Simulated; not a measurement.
Reactions of H5N2OSc, SMILES `[NH2][Sc]([NH2])[OH]`.

Program: an electronic-structure code. Geometries: PBE0-D4/def2-TZVP. ΔE: electronic, gas phase. CCSD(T)/CBS is the MP2 limit (def2-TZVPP, def2-QZVPP) plus CCSD(T) − MP2 in def2-TZVPP, frozen cores. This one scheme is used for every species. Functionals use def2-TZVPP. Elements past krypton have def2 core potentials. For Cd, Sc, W outer-core shells are correlated without core-valence functions, which leaves a few kJ/mol of doubt a bond. Scalar relativity is left out up to krypton. Each species was taken in one conformer, which may not be the lowest.

```csv
reaction,PBE0-D4 (kJ/mol),r2SCAN-D4 (kJ/mol),ωB97M-V (kJ/mol)
`[NH2][Sc]([NH2])[OH]` + `[SiH3]OB(O[SiH3])O[SiH3]` → `[NH2][Sc]([OH])[O][SiH3]` + `NB(O[SiH3])O[SiH3]`,-67,-66,-64
`[NH2][Sc]([NH2])[OH]` + `C[O][Cd][Cl]` → `C[O][Sc]([NH2])[OH]` + `[NH2][Cd][Cl]`,-78,-77,-77
`[NH2][Sc]([NH2])[OH]` + `OC(O)(F)O[SiH3]` → `[NH2][Sc]([OH])[O][SiH3]` + `NC(O)(O)F`,-109,-110,-107
`[NH2][Sc]([NH2])[OH]` + H–F → `[NH2][Sc]([OH])[F]` + NH₃,-134,-141,-137
`[NH2][Sc]([NH2])[OH]` + `[NH]=[W](=[NH])([OH])[Cl]` → `[NH2][Sc]([OH])[OH]` + `[NH]=[W](=[NH])([NH2])[Cl]`,-56,-53,-56
`[NH2][Sc]([NH2])[OH]` + `CC(N)F` → `[NH2][Sc]([OH])[F]` + `CC(N)N`,-110,-108,-108
`[NH2][Sc]([NH2])[OH]` + silanol → `[NH2][Sc]([OH])[O][SiH3]` + NH₃,-102,-105,-103
`[NH2][Sc]([NH2])[OH]` + NH₃ → `[NH2][Sc]([NH2])[NH2]` + H₂O,75,78,79
```

**Question.** Give the CCSD(T)/CBS values in the same order. (Estimate.)

**Answer.** The program gave: -66, -80, -113, -126, -61, -109, -107, 77 kJ/mol.

Largest T1 diagnostic: 0.020, for `[NH]=[W](=[NH])([OH])[Cl]`.

Wall times of runs on species here (2 to 16 atoms): PBE0-D4/def2-TZVPP single point (20 runs), 0.15 to 3.9 s each on 2 to 4 threads, plus one NVIDIA H100 GPU for 4 of the runs; PBE0-D4/def2-TZVP vibrational analysis (18 runs), 0.8 s to 3.5 min each on 2 to 4 threads, plus one NVIDIA H100 GPU for 3 of the runs. They ran on various AMD EPYC, Arm Neoverse and Intel Xeon processors (where recorded). Some hosts and some GPUs were shared, and the program was a development build.
